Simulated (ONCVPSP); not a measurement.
## PBE ONCV dataset for actinium, scalar-relativistic all-electron reference.

ONCVPSP 4.0.1 input, shortened (lines: element, Z, core and valence counts, functional; n l f; lmax; l rc ep ncon nbas qcut; lloc lpopt rc5 dvloc0; l nproj debl; icmod fcfact rcfact), PBE, scalar-relativistic:

```
  Ac 89.00   13    4        4      upf
    1    0    2.00
    2    0    2.00
    2    1    6.00
    3    0    2.00
    3    1    6.00
    3    2   10.00
    4    0    2.00
    4    1    6.00
    4    2   10.00
    4    3   14.00
    5    0    2.00
    5    1    6.00
    5    2   10.00
    6    0    2.00
    6    1    6.00
    6    2    1.00
    7    0    2.00
    3
    0    2.60    0.00    4    8    4.60
    1    2.20    0.00    5   10    4.40
    2    3.55    0.00    5   10    3.80
    3    3.25    0.25    4    7    3.70
    4    2    2.00    3.00
    0    2    2.10
    1    2    2.00
    2    2    2.50
    3    3    0.80
    0    0.00    0.00
```

In the f channel the program set the typed energies aside and used 0.001, 0.801, 1.601 Ha.

Poles of the logarithmic derivatives, all-electron (AE) and pseudo (PS). Narrow ghost or core levels that the grid stepped over were put in at their known energies. s: poles at -1.3, 2.6 (AE) and -1.3, 2.5 (PS) Ha. p: poles at 0.3 (AE) and 0.3 (PS) Ha. d: poles at -2.9, 0.2, 2.2 (AE) and 0.2, 2.2 (PS) Ha. f: poles at 0.1, 1.7, 4.5 (AE) and 0.1, 1.7, 3.6 (PS) Ha. Test radii: s 2.64, p 2.23, d 3.60, f 3.29 bohr.

- Cutoffs needed: 10 Ha and 58 Ha (the cutoffs (Ha) at which the residual kinetic energy of the hardest occupied pseudo-wave falls to 1 and 0.1 mHa per electron) The cutoffs count occupied waves only; projector 3 of the f channel, the hardest unoccupied one, needs 29 Ha at the loose tolerance.
- Ghost test: no bound ghost flagged; GHOST(+) flagged for d at 405.9 eV
- Configuration tests: 1 of 4 tests not solved or not reliable

Time and hardware: the ONCVPSP run behind this took 5.8 s of wall time on one thread (processor not recorded).
